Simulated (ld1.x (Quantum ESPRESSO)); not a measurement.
# PBE ultrasoft dataset for Yb, scalar-relativistic all-electron reference.

| Quantity | Value |
| --- | --- |
| Element | Yb |
| Generator | ld1.x (Quantum ESPRESSO) 7.5 |
| Type | ultrasoft |
| Functional | PBE |
| Relativity | scalar-relativistic |
| Frozen core | [Kr] 4d10 |
| Valence charge | 24 |
| Reference configuration | 4f13 5s2 5p6 5d1 6s2 6p0 |
| Partial waves | 5s (bound): rcut 1.65, rcutus 1.90 bohr; 6s (bound): rcut 1.65, rcutus 1.90 bohr; 5p (bound): rcut 1.85, rcutus 1.95 bohr; 6p (bound, empty): rcut 1.85, rcutus 1.95 bohr; 5d (bound): rcut 2.85, rcutus 3.45 bohr; 5d channel at 0.8 Ry: rcut 2.85, rcutus 3.45 bohr; 4f (bound): rcut 0.75, rcutus 0.85 bohr; 4f channel at 3.7 Ry: rcut 0.75, rcutus 0.85 bohr |
| Local potential | all-electron potential smoothed inside 0.65 bohr (lloc = -1) |
| Core correction | Bessel-smoothed model core inside 0.60 bohr |
| Augmentation charge | PSQ, inside the norm-conserving radii |

All-electron outer shells of the reference configuration (PBE, scalar-relativistic, ld1.x):

```tsv
shell	level (eV)	outermost node (bohr)	outermost maximum (bohr)
4p	-345.94	0.26	0.48
4d	-185.41	0.24	0.49
5s	-59.34	0.58	1.07
5p	-31.02	0.62	1.22
4f	-9.61	–	0.48
6s	-4.57	1.44	3.12
5d	-1.86	0.70	1.85
6p	-1.34	1.76	4.32
```

What the tests gave:

```json
{
 "Configuration tests": "test run stopped at test 6 of 7 (negative rho)",
 "Lowest eigenvalue of the overlap operator": "-4.83 (d channel); it is negative, so in a basis up to 400 Ry S is not positive definite and the file is unfit for use",
 "Density cutoff estimated by the generator": "1183 Ry"
}
```

The ghost test of this file was not conclusive. Its overlap operator is not positive definite in a basis up to 400 Ry (lowest eigenvalue s -0.10, p -0.18, d -4.83), so the file is unfit for use: the generalised eigenproblem breaks down once the basis is large enough, and its test numbers describe a broken file.

Generation and tests took about 3 s on one core of a shared server CPU.
